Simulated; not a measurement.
C₅H₄CuF₆O₂P⁻, that is Cu(hfac)(PH3) with one electron more. Charge -1, multiplicity 2. Geometry PBE-D4/def2-SVP, that of the neutral singlet; atoms count from 1.

```xyz
19

Cu    1.269    0.961   -0.766
O    -0.667    1.267   -0.531
C    -1.414    0.428    0.058
C    -2.892    0.874    0.138
F    -3.365    1.142   -1.097
F    -2.993    2.000    0.877
F    -3.694   -0.060    0.696
C    -1.060   -0.811    0.633
C     0.261   -1.307    0.651
C     0.523   -2.658    1.354
F     1.180   -3.496    0.527
F    -0.614   -3.273    1.752
F     1.292   -2.464    2.448
O     1.309   -0.778    0.168
H    -1.848   -1.412    1.098
P     2.797    2.111   -1.738
H     2.777    3.544   -1.712
H     2.955    1.969   -3.154
H     4.184    1.963   -1.400
```

Single mean-field runs in def2-TZVP are fitted with def2-universal-jkfit. The highest occupied level of the charge -1 doublet lies above zero (up to 1.00 eV). By energy differences its removal costs 0.69 eV (vertical, to the charge 0 singlet, at PBE0-D4/def2-TZVP); self-interaction error and the lack of diffuse functions both raise the level.

**Question.** Estimate the Mulliken populations from the PBE0/def2-TZVP orbitals of the program.

**Answer.** 
```
atom  charge (e)  spin (α − β)  d electrons
 Cu1        0.18          0.00         9.79
  O2       -0.55          0.16            –
  C3        0.24          0.42            –
  C4        0.42          0.02            –
  F5       -0.19          0.00            –
  F6       -0.19          0.01            –
  F7       -0.20          0.00            –
  C8       -0.51         -0.23            –
  C9        0.24          0.42            –
 C10        0.42          0.02            –
 F11       -0.19          0.00            –
 F12       -0.20          0.00            –
 F13       -0.19          0.01            –
 O14       -0.55          0.16            –
 H15        0.10          0.01            –
 P16       -0.09          0.00            –
 H17        0.08          0.00            –
 H18        0.08          0.00            –
 H19        0.08          0.00            –
```
Mulliken values and Mayer orders depend strongly on the basis.

**Question.** Where does the spin sit?

**Answer.** Summed by element: Cu 0.00, O 0.32, C 0.65, F 0.02, H 0.01, P 0.00, of 1 unpaired in all. Largest on single atoms: C9 0.42, C3 0.42, C8 -0.23.

**Question.** And the Mayer bond orders between bonded heavy atoms (over 0.3)?

**Answer.** Cu1–O2 0.52 (1.97 Å); Cu1–O14 0.52 (1.97 Å); Cu1–P16 0.95 (2.15 Å); O2–C3 1.26 (1.27 Å); C3–C4 1.13 (1.55 Å); C3–C8 1.27 (1.41 Å); C4–F5 1.12 (1.35 Å); C4–F6 1.12 (1.35 Å); C4–F7 1.10 (1.35 Å); C8–C9 1.27 (1.41 Å); C9–C10 1.13 (1.55 Å); C9–O14 1.26 (1.27 Å); C10–F11 1.13 (1.35 Å); C10–F12 1.10 (1.35 Å); C10–F13 1.12 (1.35 Å).
